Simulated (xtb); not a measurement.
xtb input (GFN2-xTB):

```bash
xtb mol.xyz --gfn 2 --ohess tight --chrg -1 --uhf 1
```
mol.xyz:
```
5

Si    -0.09722138     0.00181124     0.01260638
Cl     1.88649332     0.12328809     0.07675079
H     -0.47878837    -1.02328962    -1.04155358
H     -0.64922838     1.33118039    -0.34107346
H     -0.64571291    -0.37518496     1.30769785
```

Output:

```
-----------------------------------------------------------
     |                   =====================                   |
     |                           x T B                           |
     |                   =====================                   |
     |                         S. Grimme                         |
     |          Mulliken Center for Theoretical Chemistry        |
     |                    University of Bonn                     |
      -----------------------------------------------------------

   xtb is free software: you can redistribute it and/or modify it under
   the terms of the GNU Lesser General Public License as published by
   the Free Software Foundation, either version 3 of the License, or
   (at your option) any later version.

   xtb is distributed in the hope that it will be useful,
   but WITHOUT ANY WARRANTY; without even the implied warranty of
   MERCHANTABILITY or FITNESS FOR A PARTICULAR PURPOSE.  See the
   GNU Lesser General Public License for more details.

   Cite this work as:
   * C. Bannwarth, E. Caldeweyher, S. Ehlert, A. Hansen, P. Pracht,
     J. Seibert, S. Spicher, S. Grimme, WIREs Comput. Mol. Sci., 2020, 11,
     e01493. DOI: 10.1002/wcms.1493

   for GFN2-xTB:
   * C. Bannwarth, S. Ehlert and S. Grimme., J. Chem. Theory Comput., 2019,
     15, 1652-1671. DOI: 10.1021/acs.jctc.8b01176
   for GFN1-xTB:
   * S. Grimme, C. Bannwarth, P. Shushkov, J. Chem. Theory Comput., 2017,
     13, 1989-2009. DOI: 10.1021/acs.jctc.7b00118
   for GFN0-xTB:
   * P. Pracht, E. Caldeweyher, S. Ehlert, S. Grimme, ChemRxiv, 2019, preprint.
     DOI: 10.26434/chemrxiv.8326202.v1
   for GFN-FF:
   * S. Spicher and S. Grimme, Angew. Chem. Int. Ed., 2020, 59, 15665-15673.
     DOI: 10.1002/anie.202004239

   for ALPB and GBSA implicit solvation:
   * S. Ehlert, M. Stahn, S. Spicher, S. Grimme, J. Chem. Theory Comput.,
     2021, 17, 4250-4261. DOI: 10.1021/acs.jctc.1c00471

   for ddCOSMO and CPCM-X implicit solvation:
   * M. Stahn, S. Ehlert, S. Grimme, J. Phys. Chem. A,
     2023, XX, XXXX-XXXX. DOI: 10.1021/acs.jpca.3c04382

   for DFT-D4:
   * E. Caldeweyher, C. Bannwarth and S. Grimme, J. Chem. Phys., 2017,
     147, 034112. DOI: 10.1063/1.4993215
   * E. Caldeweyher, S. Ehlert, A. Hansen, H. Neugebauer, S. Spicher,
     C. Bannwarth and S. Grimme, J. Chem. Phys., 2019, 150, 154122.
     DOI: 10.1063/1.5090222
   * E. Caldeweyher, J.-M. Mewes, S. Ehlert and S. Grimme, Phys. Chem. Chem. Phys.
     2020, 22, 8499-8512. DOI: 10.1039/D0CP00502A

   for sTDA-xTB:
   * S. Grimme and C. Bannwarth, J. Chem. Phys., 2016, 145, 054103.
     DOI: 10.1063/1.4959605

   in the mass-spec context:
   * V. Asgeirsson, C. Bauer and S. Grimme, Chem. Sci., 2017, 8, 4879.
[...]
molecular quadrupole (traceless):
                xx          xy          yy          xz          yz          zz
 q only:      -14.089      -1.383       7.024      -0.951      -0.062       7.066
  q+dip:      -17.181      -1.628       8.570      -1.160      -0.072       8.611
   full:      -17.160      -1.626       8.556      -1.158      -0.073       8.604

           -------------------------------------------------
          |                Geometry Summary                 |
           -------------------------------------------------

      molecular mass/u    :       66.5622585
   center of mass at/Å    :        0.8842286       0.0640421       0.0412654
  moments of inertia/u·Å² :        0.6277891E+01   0.1391958E+03   0.1392001E+03
rotational constants/cm⁻¹ :        0.2685238E+01   0.1211074E+00   0.1211036E+00

 * 3 selected distances

     #   Z          #   Z                                           value/Å
     1  14 Si       3   1 H                                       1.4470266
     1  14 Si       4   1 H                                       1.4466371 (min)
     1  14 Si       5   1 H                                       1.4473871 (max)

 * 1 distinct bonds (by element types)

   Z      Z             #   av. dist./Å        max./Å        min./Å
   1 H   14 Si          3     1.4470170     1.4473871     1.4466371

           -------------------------------------------------
          |               Frequency Printout                |
           -------------------------------------------------
 projected vibrational frequencies (cm⁻¹)
eigval :       -0.00    -0.00    -0.00     0.00     0.00     0.00
eigval :      132.88   305.19   307.96   487.52   740.90   742.71
eigval :     2338.36  2362.85  2367.23
 reduced masses (amu)
   1: 13.42   2: 30.49   3: 29.33   4: 34.64   5: 31.37   6: 13.45   7: 30.72   8:  1.37
   9:  1.37  10:  3.02  11:  2.42  12:  2.42  13:  1.04  14:  2.31  15:  2.32
 IR intensities (km·mol⁻¹)
   1:  0.48   2:  9.76   3: 11.38   4: 15.19   5: 13.60   6:  0.86   7: 57.47   8:  2.80
   9:  2.71  10: 72.75  11:189.25  12:189.77  13: 19.89  14:504.04  15:502.23
 Raman intensities (Ä⁴*amu⁻¹)
   1:  0.00   2:  0.00   3:  0.00   4:  0.00   5:  0.00   6:  0.00   7:  0.00   8:  0.00
   9:  0.00  10:  0.00  11:  0.00  12:  0.00  13:  0.00  14:  0.00  15:  0.00
 output can be read by thermo (or use thermo option).
 writing <g98.out> molden fake output.
 recommended (thermochemical) frequency scaling factor: 1.0
           -------------------------------------------------
          |             Thermodynamic Functions             |
           -------------------------------------------------

c3v symmetry found (for desy threshold:  0.10E+00) used in thermo

          ...................................................
          :                      SETUP                      :
          :.................................................:
          :  # frequencies                           9      :
          :  # imaginary freq.                       0      :
Note: The following floating-point exceptions are signalling: IEEE_UNDERFLOW_FLAG IEEE_DENORMAL
normal termination of xtb
          :  linear?                             false      :
          :  only rotor calc.                    false      :
          :  symmetry                              c3v      :
          :  rotational number                       3      :
          :  scaling factor                  1.0000000      :
          :  rotor cutoff                   50.0000000 cm⁻¹ :
          :  imag. cutoff                  -20.0000000 cm⁻¹ :
          :.................................................:

    mode    ω/cm⁻¹     T·S(HO)/kcal·mol⁻¹    T·S(FR)/kcal·mol⁻¹   T·S(vib)
   ------------------------------------------------------------------------
       1    132.88    -0.86580 ( 98.03%)    -0.76660 (  1.97%)    -0.86385
   ------------------------------------------------------------------------

   temp. (K)  partition function   enthalpy   heat capacity  entropy
                                   cal/mol     cal/K/mol   cal/K/mol   J/K/mol
 298.15  VIB   4.14                 1208.218      8.013      6.871
         ROT  0.888E+04              888.752      2.981     21.048
         INT  0.368E+05             2096.971     10.994     27.920
         TR   0.525E+27             1481.254      4.968     38.487
         TOT                        3578.2244    15.9624    66.4068   277.8460

       T/K    H(0)-H(T)+PV         H(T)/Eh          T*S/Eh         G(T)/Eh
   ------------------------------------------------------------------------
    298.15    0.570226E-02    0.279955E-01    0.315520E-01   -0.355650E-02
   ------------------------------------------------------------------------

         :::::::::::::::::::::::::::::::::::::::::::::::::::::
         ::                  THERMODYNAMIC                  ::
         :::::::::::::::::::::::::::::::::::::::::::::::::::::
         :: total free energy          -7.988733100330 Eh   ::
         ::.................................................::
         :: total energy               -7.985176597303 Eh   ::
         :: zero point energy           0.022293238052 Eh   ::
         :: G(RRHO) w/o ZPVE           -0.025849741079 Eh   ::
         :: G(RRHO) contrib.           -0.003556503027 Eh   ::
         :::::::::::::::::::::::::::::::::::::::::::::::::::::

optimized geometry written to: xtbopt.xyz

           -------------------------------------------------
          | TOTAL ENERGY               -7.985176597303 Eh   |
          | TOTAL ENTHALPY             -7.957181095654 Eh   |
          | TOTAL FREE ENERGY          -7.988733100330 Eh   |
          | GRADIENT NORM               0.000242565392 Eh/α |
          | HOMO-LUMO GAP               2.766554414677 eV   |
           -------------------------------------------------

------------------------------------------------------------------------
------------------------------------------------------------------------
 total:
 SCF:
 ANC optimizer:
 analytical hessian:
```
